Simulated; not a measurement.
ClGaH6O2Si2 (`[SiH3][O][Ga]([Cl])[O][SiH3]`). The species carries charge 0 and has multiplicity 1.

Z-matrix (Å, degrees):
```
Si
O 1 1.638
H 1 1.484 2 108.5
H 1 1.486 2 110.3 3 119.9
H 1 1.490 2 110.7 3 -119.8
Ga 2 1.758 1 138.9 3 151.2
O 6 1.758 2 121.2 1 5.6
Cl 6 2.105 2 119.4 1 -174.4
Si 7 1.638 6 138.9 2 5.6
H 9 1.484 7 108.5 6 151.9
H 9 1.490 7 110.7 6 32.2
H 9 1.486 7 110.3 6 -88.1
```

Task: List the harmonic frequencies (cm⁻¹, unscaled) at PBE0-D4/def2-TZVP. (An estimate is asked.)

Result: The calculation gave: 36, 49, 51, 55, 74, 115, 132, 182, 207, 420, 520, 545, 720, 722, 730, 741, 948, 953, 956, 959, 964, 995, 1028, 1047, 2202, 2206, 2222, 2223, 2236, 2237.

Task: Is this a minimum?

Result: Yes, all 30 modes are real.

Task: Give the ideal-gas thermochemistry at 298.15 K and 1 bar (rigid rotor, harmonic oscillator; point group C2, symmetry number 2).

Result: Zero-point energy 158.4 kJ/mol; H(298) − E = 189.5 kJ/mol; entropy 456.1 J/(mol·K), of which translation 174.9, rotation 121.2, vibration 160.0; G(298) − E = 53.5 kJ/mol. Modes under 100 cm⁻¹ are hindered rotations or soft bends, so the harmonic entropy is rough.

Task: And at 400, 500, 600, 800 and 1000 K?

Result: 
```tsv
T (K)	H − E (kJ/mol)	S (J/mol/K)	G − E (kJ/mol)
400	205.9	503.3	4.6
500	224.1	543.8	-47.8
600	244.0	579.9	-104.0
800	287.3	642.2	-226.4
1000	334.3	694.5	-360.2
```

Wall times of runs on this molecule (12 atoms): PBE0-D4/def2-TZVP relaxation, 70 s; PBE0-D4/def2-TZVP vibrational analysis, 4.5 min. They ran on 4 threads of Intel Xeon Platinum 8488C. The hosts were shared with other jobs. The program was a development build.
